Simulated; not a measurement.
Results of a calculation; reference values are marked as such.
All-electron atom: Tc6+ in [Kr] 4d1. Code: a radial shooting solver on a logarithmic mesh with Libxc functionals. Model: scalar-relativistic Kohn-Sham, LDA (Slater exchange, Perdew-Wang correlation), spin-unpolarised, spherical densities, finite nucleus; Fermi nuclear charge, rms radius 4.4112 fm.

Local quantities along the radius. ELF = 1/(1 + alpha^2) is the electron localisation function; alpha = (tau - tau_W)/tau_unif compares the Pauli kinetic energy density with that of the uniform gas. tau is taken from the large components.

```
   r/bohr * ELF (the largest magnitude, 1, reaches the edge; | marks zero)
  0.00134 |                                                      *
 0.001773 |                                                      *
 0.002346 |                                                      *
 0.003104 |                                                      *
 0.004074 |                                                      *
  0.00539 |                                                      *
 0.007132 |                                                      *
 0.009437 |                                                      *
  0.01239 |                                                      *
  0.01639 |                                                     *
  0.02169 |                                                    *
  0.02869 |                                             *
  0.03796 |                           *
  0.04983 |                *
  0.06593 |                      *
  0.08724 |                                    *
   0.1154 |                                         *
   0.1515 |                              *
   0.2005 |               *
   0.2652 |                          *
   0.3509 |                                         *
   0.4606 |                                      *
   0.6095 |              *
   0.8064 |                  *
    1.067 |                                           *
    1.401 |                                        *
    1.853 |                *
    2.452 |*
    3.244 *
    4.258 *
```

On this mesh the ELF has minima near r = 0.050, 0.20, 0.70 bohr, which separate the shells, and maxima near 0.12 (0.77), 0.40 (0.78), 1.2 (0.82).

Timing: the calculation behind this took 0.16 s (wall time) on one thread (processor not recorded).
